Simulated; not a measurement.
Computed with an electronic-structure code on PBE0-D4/def2-TZVP structures; ΔE is electronic, products minus reactants. CCSD(T)/CBS is the MP2 limit (def2-TZVPP, def2-QZVPP) plus CCSD(T) − MP2 in def2-TZVPP, frozen cores. Functionals use def2-TZVPP. B3LYP here is the variant with VWN-RPA as its local correlation; programs differ in this. For Ge outer-core shells are correlated without core-valence functions, which leaves a few kJ/mol of doubt a bond. Scalar relativity is left out up to krypton. Each species was taken in one conformer, which may not be the lowest.

Consider the redistribution: `CCNBN` + `N[CH]([SiH3])[GeH3]` → `NBC(N)[SiH3]` + `CC[NH][GeH3]`.

| species | B3LYP energy (Eh) |
| --- | --- |
| `CCNBN` | -216.16651 |
| `N[CH]([SiH3])[GeH3]` | -2464.86632 |
| `NBC(N)[SiH3]` | -467.51659 |
| `CC[NH][GeH3]` | -2213.48632 |

**Question.** Work out ΔE.

**Answer.** ΔE = (-467.51659) + (-2213.48632) − (-216.16651) − (-2464.86632) = 0.02992 Eh = +78.6 kJ/mol. CCSD(T)/CBS gives +77.5 kJ/mol.

Largest T1 diagnostic among the species: 0.012.

Wall times of runs on species here: CCSD(T)/def2-TZVPP single point (4 runs), 6 s to 5.3 min each. They ran on 2 to 4 threads of various AMD EPYC, Arm Neoverse and Intel Xeon processors, plus one NVIDIA H100 GPU for one of the runs. Shared hosts and GPUs; development build.
